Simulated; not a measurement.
Input (r2SCAN/def2-TZVP):

Input:
```yaml
crystal:
  periodic: [false, false, false]
  atoms:
    - {symbol: O, position_ang: [-0.00000000, -0.00000000, -1.13481261]}
    - {symbol: C, position_ang: [0.00000000, 0.00000000, 0.04054995]}
    - {symbol: N, position_ang: [0.00000000, 0.00000000, 1.26217160]}
basis:
  gaussian:
    orbitals: def2-TZVP
hamiltonian:
  xc: {name: r2SCAN}
magnetization: {spin_polarized: true, initial_magnetization: 1}
relax: {f_tol: 0.003, max_steps: 100}
```

End of the output:

```
the calculation of the forces begins
reference -4571.25322647 eV, -167.9904575662 hartree; 11, 10 occupied and 82, 83 virtual orbitals, 486 factors
relax step   4: F+E_penalty+E_count = -4571.25322002 eV  Δ(F+E_penalty+E_count) = -3.602e-6 eV  max|allowed force component| = 1.220e-3 eV/Å  Δτ_max = 0.0001 Å  (40 SCF iters, accepted)
integrals: 0.02 GiB planned
486 factors; their error is unknown
mean field: 0.25 GiB planned
mean field evaluation 64: about -4571.2409 eV, gradient 1.6e0 eV
mean field -4571.25322002 eV, -167.9904573291 hartree, gradient 2.4e-5 eV, S^2 0.763562; 2 other end points of the search recorded, 0 dependent functions left out
the calculation of the forces begins
reference -4571.25322647 eV, -167.9904575662 hartree; 11, 10 occupied and 82, 83 virtual orbitals, 486 factors
Total energy: -4571.25322647 eV, -167.9904575662 hartree
Atom 0 at     0.000000    -0.000000    -1.136785 Å, force     0.000000    -0.000000    -0.001220 eV/Å
Atom 1 at    -0.000000     0.000000     0.038966 Å, force    -0.000000     0.000000     0.001114 eV/Å
Atom 2 at     0.000000    -0.000000     1.265728 Å, force     0.000000    -0.000000     0.000106 eV/Å
Dipole moment:    -0.000000    -0.000000    -0.164512 e Å
```

It need not be the lowest isomer of its formula.
